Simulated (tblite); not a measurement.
Compound: C6H14O2P (charge -1).
Bonds: C1–C2, C2–C3, C2–P4, P4–O5 (double), P4–O6, P4–C7, C7–C8, C7–C9. Hydrogens: H10, H11, H12 on C1; H13 on C2; H14, H15, H16 on C3; H17 on C7; H18, H19, H20 on C8; H21, H22, H23 on C9.

A start from a force field or distance geometry was refined with tblite, GFN2-xTB geometry optimisation, gas phase. Values at the start:

```csv
coordinate,start
C1–C2,1.528 Å
C1–H10,1.098 Å
C2–P4,1.804 Å
C2–H13,1.100 Å
P4=O5,1.542 Å
P4–O6,1.718 Å
C1–C2–C3,106.3°
C1–C2–P4,111.1°
C2–P4–O5,111.2°
C2–P4–C7,114.8°
C3–C2–P4,113.9°
O5–P4–O6,106.3°
C1–C2–P4–O5,-52°
C2–P4–C7–C8,-28°
```

**Question.** How do these coordinates change at the GFN2-xTB level?

**Answer.** 
```json
{"coordinate": "P4–O6", "GFN2-xTB (Å or °)": "1.491", "change": "-0.227"}
{"coordinate": "C2–P4", "GFN2-xTB (Å or °)": "1.888", "change": "+0.084"}
{"coordinate": "P4=O5", "GFN2-xTB (Å or °)": "1.491", "change": "-0.051"}
{"coordinate": "C1–H10", "GFN2-xTB (Å or °)": "1.088", "change": "-0.010"}
{"coordinate": "C1–C2", "GFN2-xTB (Å or °)": "1.518", "change": "-0.010"}
{"coordinate": "C2–H13", "GFN2-xTB (Å or °)": "1.095", "change": "-0.005"}
{"coordinate": "C2–P4–C7", "GFN2-xTB (Å or °)": "101.7", "change": "-13.1"}
{"coordinate": "O5–P4–O6", "GFN2-xTB (Å or °)": "119.0", "change": "+12.7"}
{"coordinate": "C1–C2–P4", "GFN2-xTB (Å or °)": "104.0", "change": "-7.1"}
{"coordinate": "C1–C2–C3", "GFN2-xTB (Å or °)": "111.3", "change": "+5.0"}
{"coordinate": "C2–P4–O5", "GFN2-xTB (Å or °)": "108.6", "change": "-2.6"}
{"coordinate": "C3–C2–P4", "GFN2-xTB (Å or °)": "111.9", "change": "-2.0"}
{"coordinate": "C2–P4–C7–C8", "GFN2-xTB (Å or °)": "-61", "change": "-33"}
{"coordinate": "C1–C2–P4–O5", "GFN2-xTB (Å or °)": "-66", "change": "-14"}
```

The energy falls by 49.3 kcal/mol over 112 L-BFGS steps, the largest force on an atom goes from 9.73 to 0.009 eV/Å, and the atoms move by 0.556 Å rms after alignment. The bond that changes most is P4–O6 (ends: phosphoryl phosphorus; oxygen bonded to P), which shortens by 0.227 Å. Bonds longer at the end by more than 0.005 Å: 4 of 22; shorter: 16. Among the dihedrals that turn most is H10–C1–C2–C3, from 137° to -177°. Rotational constants go from 1952, 1095, 896.4 to 1962, 1103, 971.1 MHz.

Hardware: one thread, Arm Neoverse V1 (aarch64), no GPU (shared host). Cost: 0.99 s.

Its GFN2-xTB frequencies are all real (lowest 59 cm⁻¹). 3 starts were optimised and ended at 0.00, 0.03 and 2.70 kcal/mol (GFN2-xTB); the lowest of these is shown.

One conformer stands for the species.

All values are computed, not measured.
